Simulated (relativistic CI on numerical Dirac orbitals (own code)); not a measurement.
# Energy levels of Db LXXIV

Calculated at this level of theory: Dirac-Coulomb-Breit CI, orbitals from a KLI potential per configuration, model QED, unscaled Slater integrals (own radial code, finite nucleus).

Configuration list (outside the closed core [Ar] 3d10): 4s²4p², 4s²4p4d, 4s4p³, 4s²4d², 4s²4p4f, 4p⁴, 4s4p²4d, 4s²4f², 4s4p²4f, 4p²4d², 4s²4d4f, 4s4p4d², 4p³4d, 4p²4f², 4s4p4d4f, 4p³4f, 4s4p4f², 4s²4d5s, 4s²4p5s, 4p²4d4f, 4s²4f5s, 4s²4p5p, 4s4p4d5s, 4p³5s, 4s²4p5d, 4s4p²5s, 4s4p4f5s, 4s²4p5f, 4s²4p5g, 4p²4d5s, 4s4p²5p, 4s²5s², 4p²4f5s, 4s4p²5d, 4s²4p6s, 4s4p²5f. Levels of other configurations are missing.

The lowest level is 4s²4p² ³P0, with 67 % of that term; Hund's rules for 4s²4p² give ³P with J = 0, in agreement.

```csv
No.,Configuration,Term,J,E (Ry),%,Next component (%),jj configuration (%)
1,4s²4p²,³P,0,0.000,67,32 ¹S,4p1/2^2 (100)
2,4s²4p²,³P,1,47.484,100,,4p1/2 4p3/2 (100)
3,4s²4p²,¹D,2,47.974,66,34 ³P,4p1/2 4p3/2 (100)
4,4s4p³,³P°,2,61.378,49,24 ⁵S°,4s 4p3/2 (99)
5,4s4p³,¹P°,1,63.108,29,28 ³D°,4s 4p3/2 (94)
6,4s²4p4d,³F°,2,67.123,75,20 ¹D°,4p1/2 4d3/2 (100)
7,4s²4p4d,³D°,1,69.616,48,30 ¹P°,4p1/2 4d3/2 (94)
8,4s²4p4d,³P°,2,77.483,47,34 ³D°,4p1/2 4d5/2 (99)
9,4s²4p4d,³F°,3,77.634,48,30 ¹F°,4p1/2 4d5/2 (100)
10,4s4p²4d,³D,1,81.206,48,34 ⁵F,4s 4p1/2^2 4d3/2 (100)
11,4s4p²4d,³D,2,81.723,30,16 ³F,4s 4p1/2^2 4d3/2 (99)
12,4s4p²4d,³D,3,91.243,38,17 ⁵D,4s 4p1/2^2 4d5/2 (98)
13,4s4p²4d,³D,2,92.248,26,25 ³F,4s 4p1/2^2 4d5/2 (99)
14,4s²4p²,³P,2,95.836,65,33 ¹D,4p3/2^2 (98)
15,4s²4p²,¹S,0,96.988,67,32 ³P,4p3/2^2 (99)
16,4s²4p4f,³G,3,98.285,73,19 ¹F,4p1/2 4f5/2 (100)
17,4s²4p4f,³F,2,99.159,45,31 ¹D,4p1/2 4f5/2 (98)
18,4s²4p4f,³D,3,101.669,53,30 ³F,4p1/2 4f7/2 (98)
19,4s²4p4f,³G,4,101.711,42,32 ¹G,4p1/2 4f7/2 (100)
20,4s4p³,³D°,2,108.181,50,47 ⁵S°,4s 4p1/2 4p3/2^2 (98)
21,4s4p³,³D°,3,109.321,97,1 4s²4p4d ³F°,4s 4p1/2 4p3/2^2 (97)
22,4s4p³,³P°,0,109.982,95,5 4s²4p4d ³P°,4s 4p1/2 4p3/2^2 (95)
23,4s4p³,³P°,1,111.052,40,19 ³S°,4s 4p1/2 4p3/2^2 (95)
24,4s4p³,¹D°,2,111.076,67,13 ³D°,4s 4p1/2 4p3/2^2 (87)
25,4s4p³,³S°,1,111.372,34,25 ³D°,4s 4p1/2 4p3/2^2 (99)
26,4s4p²4f,³F°,2,112.522,44,30 ⁵G°,4s 4p1/2^2 4f5/2 (95)
27,4s4p²4f,³F°,3,112.690,29,15 ³G°,4s 4p1/2^2 4f5/2 (97)
28,4s4p²4f,³F°,4,115.564,40,17 ⁵D°,4s 4p1/2^2 4f7/2 (100)
29,4s4p²4f,³F°,3,116.049,25,24 ³G°,4s 4p1/2^2 4f7/2 (98)
30,4s²4p4d,³D°,2,116.712,48,20 ¹D°,4p3/2 4d3/2 (90)
```

Energies count from the lowest computed level; ° marks odd parity. Filled j subshells are mostly left out of the jj labels.

The mean weight of the leading LS term, summed over parents, in these 30 levels is 53 %, and that of the leading jj configuration (from the same eigenvectors) 97 %, so jj coupling describes them better and the LS labels are nominal.

At this charge energies of transitions that change n are usually good to better than 1 %, and those within a shell (Δn = 0) to a few per cent.

LS names give the leading component of a level, which can be under half, so a name can repeat, a term be missing and a line seem to break the LS rules.

The calculation behind this took 2.7 s of wall time on one thread (processor not recorded).
